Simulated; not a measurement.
Trend from Hf to Rn: ionisation energy by Delta-SCF between NIST ground configurations, and size. All-electron calculation, Dirac Kohn-Sham, PBE, spin-unpolarised, spherical densities, finite nucleus; open shells fill j = l - 1/2 first; Fermi nuclear charge, rms radius of each element as measured or else 0.836 A^(1/3) + 0.57 fm. Program: a radial shooting solver on a logarithmic mesh with Libxc functionals.

species,configuration,configuration of the ion,IE (eV),NIST (eV),kind,-e(HOMO) (eV),outermost,<r> outermost (bohr),r at 0.001 e/bohr^3 (bohr)
Hf,[Xe] 4f14 5d2 6s2,[Xe] 4f14 5d1 6s2,6.697,6.825,exp.,2.821 (5d3/2),6s1/2,3.47,4.98
Ta,[Xe] 4f14 5d3 6s2,[Xe] 4f14 5d3 6s1,8.368,7.550,exp.,3.740 (5d3/2),6s1/2,3.32,4.89
W,[Xe] 4f14 5d4 6s2,[Xe] 4f14 5d4 6s1,8.763,7.864,exp.,4.648 (5d3/2),6s1/2,3.20,4.79
Re,[Xe] 4f14 5d5 6s2,[Xe] 4f14 5d5 6s1,9.157,7.834,exp.,4.808 (5d5/2),6s1/2,3.09,4.70
Os,[Xe] 4f14 5d6 6s2,[Xe] 4f14 5d6 6s1,9.510,8.438,exp.,5.675 (5d5/2),6s1/2,2.99,4.61
Ir,[Xe] 4f14 5d7 6s2,[Xe] 4f14 5d7 6s1,9.833,8.967,exp.,6.292 (6s1/2),6s1/2,2.91,4.53
Pt,[Xe] 4f14 5d9 6s1,[Xe] 4f14 5d9,9.187,8.959,exp.,5.603 (5d5/2),6s1/2,2.94,4.36
Au,[Xe] 4f14 5d10 6s1,[Xe] 4f14 5d10,9.420,9.226,exp.,5.775 (6s1/2),6s1/2,2.87,4.28
Hg,[Hg],[Xe] 4f14 5d10 6s1,10.694,10.438,exp.,6.823 (6s1/2),6s1/2,2.70,4.31
Tl,[Hg] 6p1,[Hg],5.950,6.108,exp.,2.840 (6p1/2),6p1/2,3.47,4.52
Pb,[Hg] 6p2,[Hg] 6p1,7.366,7.417,exp.,3.993 (6p1/2),6p1/2,3.09,4.62
Bi,[Hg] 6p3,[Hg] 6p2,6.922,7.286,exp.,3.710 (6p3/2),6p3/2,3.26,4.70
Po,[Hg] 6p4,[Hg] 6p3,8.207,8.418,exp.,4.751 (6p3/2),6p3/2,2.98,4.70
At,[Hg] 6p5,[Hg] 6p4,9.460,9.318,exp.,5.773 (6p3/2),6p3/2,2.77,4.65
Rn,[Rn],[Hg] 6p5,10.694,10.749,exp.,6.791 (6p3/2),6p3/2,2.60,4.58

Reference values: NIST Atomic Spectra Database (exp. = measured, semi-emp. = semi-empirical, theory = theoretical value adopted there). Spin polarisation and multiplet splitting are left out, so open shells lie too high by an amount that depends on their filling.

Beside tabulated values, note that spin-unpolarised runs miss the spin-polarisation part of the exchange energy of open shells.

Cost: 30 timed runs behind this took 0.12 to 0.15 s of wall time each (median 0.13 s), on one thread (processor not recorded).
